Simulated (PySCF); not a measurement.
Molecule: `InChI=1S/CH4S.AsH3.Ga.2H/c1-2;;;;/h2H,1H3;1H3;;;/q;;+1;;/p-1`.

Structure with atom numbers: `[CH3:1][S:2][GaH2-:3][AsH3+:4]`. Each H is labelled by its parent atom.

Geometry PBE0-D3(BJ)/def2-SVP throughout; GIAO in PySCF 2.14.0 with density-fitted response routines, gas phase, one conformer, non-relativistic; equivalent atoms averaged; basis pcSseg-1.

Problem. How do the shifts δ (against TMS, CS2, GaH4-, AsH3 at the same level) depend on the functional? (ppm; last column core-seconds on 1 thread of an Arm Neoverse V1, shared host)

Solution. 
```csv
functional,kind,C1,S2,Ga3,As4,H(Ga3),H(As4),H(C1),core-s
HF,Hartree–Fock,12.7,-262.0,189.9,106.4,4.17,3.52,1.76,11
LDA,LDA,16.2,-134.2,333.4,125.9,5.51,3.64,2.01,23
PBE,GGA,17.0,-137.7,287.3,117.1,5.11,3.48,1.99,26
BLYP,GGA,17.9,-116.1,292.5,115.3,5.10,3.38,2.02,25
BP86,GGA,17.3,-133.1,292.4,116.4,5.19,3.51,2.01,26
OPBE,GGA,16.7,-156.6,246.2,115.2,4.80,3.55,1.95,24
KT2,GGA,16.7,-131.8,277.3,112.2,5.08,3.44,2.01,24
KT3,GGA,17.3,-133.8,247.4,109.3,4.72,3.34,1.97,25
B97-D,GGA,18.0,-125.0,278.0,112.4,5.05,3.48,2.03,27
B3LYP,global hybrid,16.6,-157.0,271.5,114.3,4.88,3.41,1.94,21
PBE0,global hybrid,15.7,-183.9,259.2,114.9,4.83,3.51,1.91,21
mPW1PW91,global hybrid,15.8,-182.5,258.0,113.5,4.82,3.50,1.91,20
WP04,global hybrid,18.6,-142.9,229.3,98.9,4.20,3.12,1.84,26
B97-2,global hybrid,16.4,-172.9,253.7,112.6,4.77,3.48,1.93,19
BHandHLYP,global hybrid,14.9,-204.9,239.7,111.5,4.57,3.43,1.85,19
CAM-B3LYP,range-separated hybrid,14.7,-185.7,272.3,112.6,4.79,3.41,1.84,32
wB97X-D,range-separated hybrid,15.1,-194.8,265.8,112.6,4.79,3.44,1.84,28
LC-wPBE,range-separated hybrid,12.9,-226.3,257.7,108.1,4.62,3.49,1.73,41
```

Problem. Which nucleus moves most, in ppm?

Solution. S2 (sulfur bonded to C, Ga): from -262.0 ppm with HF to -116.1 ppm with BLYP. The smallest spread is 0.30 ppm, at H(C1). Proton shifts span only some 12 ppm, so a few tenths of a ppm matter as much there as several ppm in carbon.

Relativistic effects, spin–orbit coupling among them, are left out; they matter for As, Ga and for the light atoms bonded to it.
